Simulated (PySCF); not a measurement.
This PySCF input asks for the NMR shieldings of `COC[Si@H]1COC[Se]1`, C$_{4}$H$_{10}$O$_{2}$SeSi; the geometry comes from GFN2-xTB.

```python
import basis_set_exchange as bse
import numpy as np
from pyscf import gto, dft
from pyscf.prop import nmr

atoms = """
C    -2.574762    0.062136   -1.122982
O    -1.330145   -0.015917   -0.478758
C    -1.326597    0.530527    0.823042
Si    0.515439    0.529883    1.315756
C     1.354335   -1.147077    0.860150
O     2.649067   -0.854517    0.383785
C     2.634227    0.034286   -0.648992
Se    1.794544    1.787529   -0.058404
H    -2.890854    1.105371   -1.245518
H    -3.345893   -0.476406   -0.557667
H    -2.453408   -0.397698   -2.102316
H    -1.954547   -0.064121    1.497928
H    -1.728899    1.550795    0.817799
H     0.708433    0.882349    2.726040
H     0.769397   -1.663668    0.089722
H     1.483564   -1.806966    1.715180
H     3.658678    0.245712   -0.951114
H     2.028662   -0.295901   -1.501967
"""
names = dict.fromkeys(["C", "O", "Si", "Se", "H"], "pcSseg-1")
basis = {el: gto.basis.parse(bse.get_basis(n, elements=[el], fmt="nwchem")) for el, n in names.items()}
mol = gto.M(atom=atoms, basis=basis, charge=0, verbose=0)
mf = dft.RKS(mol, xc="PBE0")
mf.grids.level = 2
mf.grids.alignment = dft.numint.BLKSIZE   # the property module wants whole blocks of grid points
mf.conv_tol = 1e-9
mf.kernel()

calc = nmr.RKS(mf)   # GIAO
C = mf.mo_coeff
Co = C[:, mf.mo_occ > 0]
resp = mf.gen_response(singlet=True, hermi=2)
def vind(x):   # induced exchange potential for any number of trial vectors
    d = np.einsum("pi,xij,qj->xpq", C, 2 * x.reshape(-1, C.shape[1], Co.shape[1]), Co, optimize=True)
    return np.einsum("xpq,pi,qj->xij", resp(d - d.transpose(0, 2, 1)), C, Co, optimize=True).ravel()
mo1, _ = nmr.rhf.solve_mo1(calc, with_cphf=vind)
sigma = calc.kernel(mo1)
for i, s in enumerate(sigma):   # ppm
    w = np.linalg.eigvalsh((s + s.T) / 2)
    print("%2d %-2s iso %8.1f  s11 %8.1f  s22 %8.1f  s33 %8.1f" % (i, mol.atom_pure_symbol(i), w.mean(), *w))
```

Task: Give the expected output.

Result: 
```
 0 C  iso    122.1  s11     89.0  s22     92.8  s33    184.4
 1 O  iso    335.3  s11    320.1  s22    331.5  s33    354.3
 2 C  iso    123.5  s11     90.6  s22     98.9  s33    181.1
 3 Si iso    341.2  s11    270.9  s22    350.4  s33    402.3
 4 C  iso    123.1  s11     77.3  s22    103.1  s33    188.9
 5 O  iso    254.7  s11    184.4  s22    228.1  s33    351.7
 6 C  iso    103.1  s11     40.9  s22    108.6  s33    159.8
 7 Se iso   1899.5  s11   1270.4  s22   1889.3  s33   2538.8
 8 H  iso     28.4  s11     24.1  s22     26.2  s33     34.8
 9 H  iso     28.4  s11     24.4  s22     25.7  s33     35.2
10 H  iso     27.8  s11     23.4  s22     25.0  s33     34.9
11 H  iso     28.4  s11     25.0  s22     26.7  s33     33.4
12 H  iso     28.4  s11     24.7  s22     27.9  s33     32.6
13 H  iso     26.6  s11     22.1  s22     23.9  s33     34.0
14 H  iso     28.2  s11     22.2  s22     28.1  s33     34.3
15 H  iso     27.4  s11     22.5  s22     26.4  s33     33.3
16 H  iso     26.1  s11     19.3  s22     25.8  s33     33.3
17 H  iso     26.7  s11     19.4  s22     25.9  s33     34.9
```

These numbers come from an equivalent density-fitted implementation of the same equations, which agrees with the script to about 0.01 ppm for H and up to a few tenths of a ppm for heavy atoms, so last digits may differ.

Relativistic effects, spin–orbit coupling among them, are left out; they matter for Se and for the light atoms bonded to it.

Size and cost of the density-fitted run: 217 basis functions, 120 s wall time on 1 thread of an Intel Xeon, shared host; peak memory 0.98 GiB.
